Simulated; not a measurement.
The berkelium ion Bk+, configuration [Rn] 5f6 6d2 7s1 7p1 (not the ground configuration). All-electron calculation, Dirac Kohn-Sham, BLYP, spin-unpolarised, spherical densities, finite nucleus; open shells fill j = l - 1/2 first; Fermi nuclear charge, rms radius 5.82 fm (estimated from 0.836 A^(1/3) + 0.57 fm). Program: a radial shooting solver on a logarithmic mesh with Libxc functionals.

Normalised radial functions P(r) = r R(r) (large component), r in bohr:

r	6s1/2	6p1/2
0.003003	0.1383	0.0430
0.004852	0.1466	0.0687
0.007905	0.1170	0.1091
0.01277	0.0247	0.1607
0.02065	-0.1239	0.1971
0.03336	-0.2176	0.1448
0.05392	-0.0536	-0.0674
0.08714	0.2768	-0.2703
0.1408	0.0800	-0.0075
0.2276	-0.4215	0.3778
0.3678	0.2431	-0.2093
0.5944	0.4201	-0.4317
0.9605	-0.8619	0.6931
1.565	-0.8346	0.8931
2.529	-0.1724	0.2675
4.087	-0.0071	0.0203
6.604	0.0000	0.0002
10.67	0.0000	0.0000

6s1/2: eigenvalue -72.795 eV, 5 radial nodes at r = 0.0140, 0.0582, 0.150, 0.328, 0.702 bohr, <r> = 1.29 bohr, 90 % of the charge inside 1.83 bohr. 6p1/2: eigenvalue -50.676 eV, 4 radial nodes at r = 0.0477, 0.142, 0.328, 0.730 bohr, <r> = 1.42 bohr, 90 % of the charge inside 2.04 bohr.

The run behind this needed 0.19 s of wall time on one thread (processor not recorded).
